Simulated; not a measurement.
The numbers below are computed, except where a source is named.
Ionisation ladder of oxygen, from O+ to O7+. Each ion is in the ground configuration listed by NIST, and IE = E(next ion) - E(this ion), with E = 0 for the bare nucleus. Level of theory: scalar-relativistic Kohn-Sham, r2SCAN, spin-polarised, spherical densities, finite nucleus; open shells are filled with parallel spins first; meta-GGA in the generalised Kohn-Sham scheme; Fermi nuclear charge, rms radius 2.6991 fm (a radial shooting solver on a logarithmic mesh with Libxc functionals).

| species | configuration | E (hartree) | IE, Delta-SCF (eV) | -e(HOMO) (eV) | HOMO | <r> HOMO (bohr) | IE, NIST (eV) | kind | error (eV) |
|---|---|---|---|---|---|---|---|---|---|
| O+ | [He] 2s2 2p3 | -74.61678 | 36.322 | 27.293 | 2p up | 1.08 | 35.121 | exp. | +1.201 |
| O2+ | [He] 2s2 2p2 | -73.28197 | 55.900 | 45.759 | 2p up | 0.985 | 54.936 | semi-emp. | +0.965 |
| O3+ | [He] 2s2 2p1 | -71.22767 | 77.195 | 66.338 | 2p up | 0.915 | 77.414 | exp. | -0.219 |
| O4+ | [He] 2s2 | -68.39082 | 111.94 | 103.21 | 2s | 0.933 | 113.90 | exp. | -2.0 |
| O5+ | [He] 2s1 | -64.27727 | 137.93 | 128.89 | 2s up | 0.892 | 138.12 | semi-emp. | -0.2 |
| O6+ | [He] | -59.20851 | 739.62 | 697.60 | 1s | 0.197 | 739.33 | theory | +0.3 |
| O7+ | 1s1 | -32.02784 | 871.52 | 826.49 | 1s up | 0.188 | 871.41 | theory | +0.1 |

Reference values: NIST Atomic Spectra Database (exp. = measured, semi-emp. = semi-empirical, theory = theoretical value adopted there). The ionisation energy per charge of the ion left behind rises most, in proportion, at O6+ ([He]), from 22.988 to 105.66 eV. Against the entries that are not theoretical the mean signed error is +0.6 % and the largest +3.4 %. Open shells are spherical and high-spin; term and fine-structure splittings are not resolved.

Cost: 7 timed runs behind this took 0.03 to 3.3 s of wall time each (median 0.07 s), on one thread (processor not recorded).
